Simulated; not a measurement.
All-electron atom: Fr IV in [Xe] 4f14 5d10 6p6 6s(up 0, down 0) (not the ground configuration).

Method: scalar-relativistic Kohn-Sham, PBE, spin-polarised, spherical densities, finite nucleus; Fermi nuclear charge, rms radius 5.6951 fm; computed with a radial shooting solver on a logarithmic mesh with Libxc functionals.

Energy parts (Ry):
total: -48489.9050
kinetic: 55776.3106
electron-nucleus: -121566.0843
Hartree: 18153.2425
exchange-correlation: -853.3739

Orbitals (lengths in bohr, moments of r in powers of bohr; r(max) is where P^2 peaks):
[
 {"orbital": "1s", "occ.": "2", "eigenvalue (Ry)": "-7448.414", "<r>": "0.01480", "<r^2>": "0.0003057", "r(max)": "0.008955"},
 {"orbital": "2s", "occ.": "2", "eigenvalue (Ry)": "-1364.670", "<r>": "0.06222", "<r^2>": "0.004600", "r(max)": "0.05254"},
 {"orbital": "2p", "occ.": "6", "eigenvalue (Ry)": "-1154.509", "<r>": "0.05719", "<r^2>": "0.004005", "r(max)": "0.04426"},
 {"orbital": "3s", "occ.": "2", "eigenvalue (Ry)": "-338.4036", "<r>": "0.1605", "<r^2>": "0.02949", "r(max)": "0.1483"},
 {"orbital": "3p", "occ.": "6", "eigenvalue (Ry)": "-279.1385", "<r>": "0.1635", "<r^2>": "0.03102", "r(max)": "0.1497"},
 {"orbital": "3d", "occ.": "10", "eigenvalue (Ry)": "-223.1220", "<r>": "0.1484", "<r^2>": "0.02575", "r(max)": "0.1221"},
 {"orbital": "4s", "occ.": "2", "eigenvalue (Ry)": "-83.63750", "<r>": "0.3502", "<r^2>": "0.1384", "r(max)": "0.3317"},
 {"orbital": "4p", "occ.": "6", "eigenvalue (Ry)": "-64.22831", "<r>": "0.3751", "<r^2>": "0.1597", "r(max)": "0.3519"},
 {"orbital": "4d", "occ.": "10", "eigenvalue (Ry)": "-43.15486", "<r>": "0.3913", "<r^2>": "0.1764", "r(max)": "0.3561"},
 {"orbital": "4f", "occ.": "14", "eigenvalue (Ry)": "-20.28077", "<r>": "0.3970", "<r^2>": "0.1862", "r(max)": "0.3142"},
 {"orbital": "5s", "occ.": "2", "eigenvalue (Ry)": "-18.59415", "<r>": "0.7495", "<r^2>": "0.6279", "r(max)": "0.7040"},
 {"orbital": "5p", "occ.": "6", "eigenvalue (Ry)": "-12.85394", "<r>": "0.8458", "<r^2>": "0.8033", "r(max)": "0.7823"},
 {"orbital": "5d", "occ.": "10", "eigenvalue (Ry)": "-6.50643", "<r>": "1.025", "<r^2>": "1.195", "r(max)": "0.9048"},
 {"orbital": "6s", "occ.": "0", "eigenvalue (Ry)": "-4.15798", "<r>": "1.692", "<r^2>": "3.190", "r(max)": "1.551"},
 {"orbital": "6p", "occ.": "6", "eigenvalue (Ry)": "-2.81946", "<r>": "2.043", "<r^2>": "4.661", "r(max)": "1.850"}
]

The highest occupied level is 6p at -38.361 eV. The configuration is held as typed, so some empty levels lie below it. The density falls to 0.001 e/bohr^3 at r = 3.83 bohr.

The run behind this took 0.27 s (wall time) on one thread (processor not recorded).
